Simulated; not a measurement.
Total energies of `COc1ccc(-c2ccc(-c3ccc(-c4ccc(-c5ccc(-c6ccc(C(F)=C(F)F)cc6)o5)o4)o3)o2)cc1` from the program at PBE0-D4/def2-SVP, gas phase (1 Eh = 27.2114 eV = 2625.5 kJ/mol). The reference geometry is relaxed at r2SCAN-D4/def2-SVP.

```tsv
state	geometry	energy (Eh)
charge 0 singlet	reference	-1864.96318
charge 1 doublet	reference	-1864.74223
charge -1 doublet	reference	-1865.00092
free C atom (triplet)	–	-37.76066
free O atom (triplet)	–	-74.92490
free F atom (doublet)	–	-99.54906
free H atom (doublet)	–	-0.50029
```

Single mean-field runs in def2-SVP are fitted with def2-universal-jkfit.

Question: Work out the vertical ionisation energy to the doublet.

Answer: E(charge 1 doublet) − E(charge 0 singlet) = -1864.74223 − (-1864.96318) = 0.22095 Eh = 6.01 eV. For comparison, −ε of the highest occupied level is 5.00 eV at this level, 1.01 eV less.

Question: Work out the vertical electron affinity, to the doublet.

Answer: E(charge 0 singlet) − E(charge -1 doublet) = -1864.96318 − (-1865.00092) = 0.03774 Eh = 1.03 eV. The basis lacks diffuse functions, which makes affinities too small.

Question: Give the fundamental gap IE − EA, the Mulliken electronegativity (IE + EA)/2 and the hardness (IE − EA)/2.

Answer: From the values in Eh: IE − EA = 0.22095 − 0.03774 = 0.18321 Eh = 4.99 eV; (IE + EA)/2 = 3.52 eV; (IE − EA)/2 = 2.49 eV. The HOMO–LUMO gap of the same run is 3.05 eV, 1.94 eV smaller than the fundamental gap.

Question: What is the binding energy per atom against free atoms?

Answer: Atoms: 31 × (-37.76066) + 5 × (-74.92490) + 3 × (-99.54906) + 19 × (-0.50029) = -1853.35765 Eh. Binding: -1853.35765 − (-1864.96318) = 11.60553 Eh = 315.80 eV, or 5.44 eV for each of 58 atoms (no zero-point energy, no counterpoise term).

Run times: 3 timed runs behind this (PBE0-D4/def2-SVP single point; inputs of 58 atoms) took 4.5 to 9 s of wall time each, on one NVIDIA H100 GPU, with 2 threads of AMD EPYC 7R13. Launch command: `dft run in.yaml --threads 2 --pin off --events-out ev --progress --plain --max-ram 32768MiB --backend cuda --devices 0, --max-vram 18GiB`. The hosts and some GPUs were shared, so the times are rough. The program was a development build.
